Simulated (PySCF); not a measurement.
Species: C7H10Se.
InChI=1S/C7H10Se/c1-2-7(8-5-1)6-3-4-6/h1,5-7H,2-4H2/t7-/m0/s1

Computed with PySCF at CAM-B3LYP/def2-SVPD, non-relativistic, on one gas-phase PBE0-D3(BJ)/def2-SVP geometry that isn't relaxed in the solvent. The solvent is an IEF-PCM continuum (van der Waals radii × 1.2), and excitations are vertical TDDFT with non-equilibrium linear response and a frozen core. Specific hydrogen bonds and non-electrostatic terms are outside this model. Spin–orbit coupling is left out although an atom past zinc is present.

Gas-phase singlets (H = HOMO, L = LUMO):

| state | E (eV) | λ (nm) | f | leading configuration |
| --- | --- | --- | --- | --- |
| S1 | 4.217 | 294 | 0.002 | H→L 83% |
| S2 | 5.244 | 236 | 0.090 | H→L+1 68% |
| S3 | 5.516 | 225 | 0.045 | H→L+2 69% |
| S4 | 5.824 | 213 | 0.003 | H→L+3 71% |
| S5 | 6.061 | 205 | 0.019 | H→L+4 75% |

**Question.** How does the list change in chloroform (ε = 4.711)?

**Answer.** 
```tsv
state	E (eV)	λ (nm)	f	leading configuration	change by rank (eV)
S1	4.273	290	0.003	H→L 84%	+0.056
S2	5.283	235	0.136	H→L+2 51%	+0.039
S3	5.497	226	0.066	H→L+1 47%	-0.019
S4	5.898	210	0.006	H→L+3 72%	+0.074
S5	6.163	201	0.035	H→L+4 83%	+0.102
```

**Question.** How does the list change in water (ε = 78.36)?

**Answer.** 
```
state  E (eV)  λ (nm)      f  leading configuration  change by rank (eV)
   S1   4.318     287  0.003                H→L 84%               +0.101
   S2   5.337     232  0.125              H→L+2 54%               +0.093
   S3   5.515     225  0.070              H→L+1 49%               -0.001
   S4   5.934     209  0.007              H→L+3 76%               +0.110
   S5   6.205     200  0.038              H→L+4 87%               +0.144
```

**Question.** The ground-state energy changes by -0.169 eV from gas to water. By how much does the total energy of gas-phase S1 change?

**Answer.** E(S1) = E(S0) + excitation energy, so it changes by -0.169 + 0.101 = -0.068 eV: it is lowered less than the ground state, which is what a blue shift means. This is the vertical state, with the slow part of the continuum still set for S0.

**Question.** How do the frontier levels move from gas to water?

**Answer.** 
| orbital | gas (eV) | solvent (eV) | change (eV) |
| --- | --- | --- | --- |
| LUMO+2 | 1.37 | 1.35 | -0.02 |
| LUMO+1 | 1.20 | 1.18 | -0.02 |
| LUMO | 0.82 | 0.82 | 0.00 |
| HOMO | -6.97 | -7.08 | -0.11 |
| HOMO-1 | -9.25 | -9.16 | +0.09 |
| HOMO-2 | -9.67 | -9.68 | -0.01 |
| HOMO-3 | -9.89 | -9.76 | +0.13 |

The HOMO–LUMO gap goes from 7.79 to 7.90 eV. Rows go by rank; for HOMO-3, HOMO-2, LUMO+1 and LUMO+2 the atom shares or the degeneracy differ between the runs, so the row needn't follow one orbital.

Rough CPU time on one thread of a shared machine: about 2.9 min. This is the whole response run at CAM-B3LYP/def2-SVPD in water, SCF included.

Conformer computed: `[CH:1]1=[CH:2][Se:3][C@H:4]([CH:5]2[CH2:6][CH2:7]2)[CH2:8]1`: Se3–C4–C5–C6 85°.

Cost: 3 timed runs behind this (TDDFT CAM-B3LYP/def2-SVPD; inputs of 18 atoms) took 2.5 to 4.3 min of wall time each, on one thread (processor not recorded).
